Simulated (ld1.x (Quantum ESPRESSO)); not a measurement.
## Logarithmic derivatives: bismuth, PAW

- Element: bismuth (Bi)
- Generator: ld1.x (Quantum ESPRESSO) 7.5
- Type: PAW
- Functional: PBEsol
- Relativity: fully relativistic
- Frozen core: [Xe] 4f14
- Valence charge: 15
- Reference configuration: 5d10 6s2 6p3
- Partial waves: 6s (bound): rcut 1.70, rcutus 1.85 bohr; 6s channel at -0.6 Ry: rcut 1.70, rcutus 1.85 bohr; 6p (bound): rcut 2.10, rcutus 2.50 bohr; 6p channel at 4.15 Ry: rcut 2.10, rcutus 2.50 bohr; 5d (bound): rcut 1.75, rcutus 2.15 bohr; 5d channel at 2.9 Ry: rcut 1.75, rcutus 2.15 bohr
- Local potential: all-electron potential smoothed inside 2.25 bohr (lloc = -2)
- Core correction: Bessel-smoothed model core, default radius (core density twice the valence density)
- Augmentation charge: BESSEL, radius 1.90 bohr

Open shells are filled in proportion to 2j + 1 (rel_dist='average').

The phase is arctan(r·u′/u) with u = r·R(r), unwrapped; energies in Ry, scanned from -4 to 5 Ry. A pole is an energy at which the radial function vanishes at the test radius. The pseudo phase is shifted by a multiple of π to meet the all-electron one at the reference energy, and phase errors are pseudo minus all-electron; the curves can meet again beyond the range given. Levels narrower than the energy grid can be missing from the lists of poles.

Task: For each channel, where are the poles, and over which energies does the pseudopotential scatter like the atom?

Result:

| channel | radius (bohr) | reference energy (Ry) | poles, all-electron | poles, pseudo | unbroken range about the reference energy with phases within 0.05 rad | phase error 1 Ry above the reference energy (rad) |
| --- | --- | --- | --- | --- | --- | --- |
| s | 2.68 | -1.06 | -0.06 | -0.06 | the whole range | -0.000 |
| p1/2 | 2.68 | -0.44 | 1.14 | 1.13 | the whole range | -0.001 |
| p3/2 | 2.68 | -0.30 | 1.81 | 1.80 | the whole range | -0.001 |
| d3/2 | 2.68 | -2.11 | -2.03, 4.19 | -2.03, 4.22 | the whole range | +0.002 |
| d5/2 | 2.68 | -1.89 | -1.79, 4.38 | -1.79, 4.42 | the whole range | +0.002 |

The ghost test of this file was not conclusive.

Phases in the d5/2 channel:

```tsv
E (Ry)	all-electron	pseudo
-4.00	1.375	1.376
-3.52	1.358	1.359
-3.04	1.334	1.335
-2.56	1.286	1.287
-2.08	0.967	0.970
-1.60	-1.705	-1.704
-1.12	-1.803	-1.801
-0.64	-1.867	-1.864
-0.16	-1.946	-1.942
0.32	-2.075	-2.068
0.80	-2.346	-2.333
1.28	-3.043	-3.019
1.76	-3.943	-3.934
2.24	-4.335	-4.334
2.72	-4.502	-4.502
3.20	-4.593	-4.593
3.68	-4.652	-4.651
4.16	-4.695	-4.694
4.64	-4.731	-4.728
```

Time and hardware: the run behind this took 2.4 s of wall time on one thread (processor not recorded).
